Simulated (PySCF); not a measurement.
C₈H₁₂GaN.
Z-matrix (Å and degrees, PBE0-D3(BJ)/def2-SVP geometry), rows numbered from 1:
```
Ga
N   1  2.1162
C   2  1.3371  1  120.58
C   3  1.3857  2  122.48  1  -178.00
C   4  1.4025  3  119.75  2    -0.09
C   5  1.4773  4  122.84  3  -179.83
C   6  1.5112  5  120.64  4    35.56
C   7  1.4867  6   60.52  5  -109.74
C   5  1.4007  4  116.76  3    -0.01
C   2  1.3358  1  120.62  3  -178.20
H   1  1.5857  2   98.70  3  -149.32
H   1  1.5851  2  100.44  3    91.12
H   1  1.5862  2   98.46  3   -28.39
H   3  1.0933  2  115.96  1     2.36
H   4  1.0918  3  118.82  2  -179.93
H   6  1.0932  5  113.73  4  -179.41
H   7  1.0936  6  117.01  8   109.25
H   7  1.0927  6  117.22  8  -109.47
H   8  1.0927  6  117.04  7   109.37
H   8  1.0935  6  117.24  7  -109.29
H   9  1.0917  5  120.56  4  -179.82
H  10  1.0935  2  116.06  1    -2.36
```

All values: PBE0/pcSseg-1 (PySCF, non-relativistic), on one gas-phase PBE0-D3(BJ)/def2-SVP geometry that isn't relaxed in the solvent. The solvent is an IEF-PCM continuum (van der Waals radii × 1.2). Only the electrostatic response of the medium enters. Spin–orbit coupling is left out although an atom past zinc is present.

Gas phase at PBE0/pcSseg-1: HOMO -7.08 eV, LUMO -1.78 eV, dipole 8.24 D.

Task: What does the continuum do to the energy, the frontier levels and the dipole at PBE0/pcSseg-1 in chloroform and tetrahydrofuran?

Result: 
| solvent | ε | E(solvent) − E(gas) (kcal/mol) | polarisation term (kcal/mol) | distortion of the solute (kcal/mol) | HOMO (eV) | LUMO (eV) | dipole (D) |
| --- | --- | --- | --- | --- | --- | --- | --- |
| chloroform | 4.711 | -7.22 | -8.08 | 0.86 | -7.54 | -1.50 | 9.57 |
| tetrahydrofuran | 7.426 | -8.23 | -9.35 | 1.12 | -7.58 | -1.47 | 9.75 |

The polarisation term is half the interaction of the solute with the surface charges that it induces; the rest is the cost of distorting the solute's density. The sum is the electrostatic part of solvation alone. From chloroform to tetrahydrofuran the lowering changes by a factor 1.14, Onsager's factor (ε − 1)/(2ε + 1) by 1.14 and ε itself by 1.6.

Task: Which radius a makes the point-dipole formula ΔE = −[(ε − 1)/(2ε + 1)]·μ²/a³ give the value in tetrahydrofuran, with the gas-phase dipole?

Result: μ = 3.243 au and |ΔE| = 0.01312 Eh give a = 3.64 Å; the farthest nucleus lies 4.74 Å from the centroid of the nuclei, so such a sphere wouldn't even hold the nuclei. The formula assumes a rigid point dipole at the centre of a sphere.

Task: Which IAO charges (PBE0/pcSseg-1) respond most in chloroform (means over atoms taken as equivalent)?

Result: 
```json
{"atoms": "Ga1", "environment": "gallium bonded to N and 3 H", "gas (e)": "+0.202", "solvent (e)": "+0.220", "change": "+0.018"}
{"atoms": "H11/H12/H13", "environment": "hydrogen on gallium", "gas (e)": "-0.167", "solvent (e)": "-0.181", "change": "-0.014"}
{"atoms": "H15/H21", "environment": "aromatic hydrogen", "gas (e)": "+0.159", "solvent (e)": "+0.172", "change": "+0.013"}
{"atoms": "N2", "environment": "nitrogen bonded to 2 C and Ga", "gas (e)": "-0.185", "solvent (e)": "-0.198", "change": "-0.013"}
{"atoms": "H16", "environment": "methine hydrogen", "gas (e)": "+0.150", "solvent (e)": "+0.158", "change": "+0.008"}
{"atoms": "C3/C10", "environment": "aromatic CH next to a ring nitrogen", "gas (e)": "+0.013", "solvent (e)": "+0.007", "change": "-0.006"}
```

Task: Which Mayer bond orders change most in chloroform?

Result: 
```
   bond  length (Å)    gas  solvent  change
 Ga1–N2       2.116  0.242    0.284  +0.042
  N2–C3       1.337  1.320    1.300  -0.020
 C10–N2       1.336  1.329    1.309  -0.020
Ga1–H12       1.585  0.938    0.918  -0.020
  C3–C4       1.386  1.462    1.474  +0.012
 C9–C10       1.387  1.441    1.452  +0.011
Ga1–H11       1.586  0.921    0.911  -0.010
Ga1–H13       1.586  0.918    0.909  -0.009
```

Timing: 3 timed runs behind this (PBE0/pcSseg-1 NMR shielding; inputs of 22 atoms) took 66 to 71 s of wall time each, on one thread of Arm Neoverse V2. The hosts were shared with other jobs.
